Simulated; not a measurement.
Values are calculated unless marked as measured or tabulated.
The neodymium ion Nd2+, configuration [Xe] 4f3 6s1 (not the ground configuration).

Level of theory: scalar-relativistic Kohn-Sham, PW91, spin-polarised, spherical densities, point nucleus; open shells are filled with parallel spins first (spin-orbit coupling, left out, can overturn this in heavy ions) (a radial shooting solver on a logarithmic mesh with Libxc functionals).

Energy parts (hartree):
total: -9624.4774
kinetic: 10244.2176
electron-nucleus: -23328.9477
Hartree: 3682.8905
exchange-correlation: -222.6379

Orbitals (lengths in bohr, moments of r in powers of bohr; r(max) is where P^2 peaks; r(90%) holds 90 % of the orbital's charge):
orbital,occ.,eigenvalue (hartree),r(90%),r(max),<1/r>,<r^4>
1s up,1,-1596.018,0.0426,0.01510,66.06,1.526e-06
1s down,1,-1596.018,0.0426,0.01510,66.06,1.526e-06
2s up,1,-258.8356,0.156,0.08549,15.26,0.0002487
2s down,1,-258.8349,0.156,0.08549,15.26,0.0002487
2p up,3,-231.4710,0.145,0.06892,14.39,0.0001832
2p down,3,-231.4704,0.145,0.06892,14.39,0.0001832
3s up,1,-56.83819,0.391,0.2438,5.561,0.009934
3s down,1,-56.80467,0.391,0.2437,5.563,0.009917
3p up,3,-48.20951,0.396,0.2388,5.254,0.01038
3p down,3,-48.17619,0.396,0.2387,5.257,0.01036
3d up,5,-36.23321,0.378,0.1961,4.986,0.008496
3d down,5,-36.20729,0.377,0.1960,4.988,0.008469
4s up,1,-12.00161,0.871,0.5648,2.331,0.2501
4s down,1,-11.91229,0.870,0.5646,2.331,0.2498
4p up,3,-9.17034,0.933,0.5894,2.149,0.3274
4p down,3,-9.08063,0.933,0.5891,2.149,0.3273
4d up,5,-5.14414,1.06,0.6173,1.882,0.5338
4d down,5,-5.05429,1.06,0.6170,1.882,0.5361
5s up,1,-2.20675,2.06,1.300,0.9237,7.816
5s down,1,-2.15169,2.07,1.308,0.9158,8.008
5p up,3,-1.49355,2.40,1.461,0.7915,14.42
5p down,3,-1.44829,2.42,1.472,0.7843,14.77
4f up,3,-0.86766,1.66,0.6501,1.341,3.828
4f down,0,-0.78642,1.70,0.6508,1.325,4.306
5d up,0,-0.63420,3.61,1.959,0.5389,71.98
5d down,0,-0.59915,3.61,1.965,0.5365,70.42
6s up,1,-0.58268,4.94,3.185,0.3659,258.9
6s down,0,-0.54421,4.82,3.223,0.3701,239.5
6p up,0,-0.42938,5.96,3.787,0.3046,535.8

The highest occupied level is 6s up at -15.855 eV. The configuration is held as typed, so some empty levels lie below it. Spin moment in Bohr magnetons: 4.

Run time: the run behind this took 0.27 s of wall time on one thread (processor not recorded).
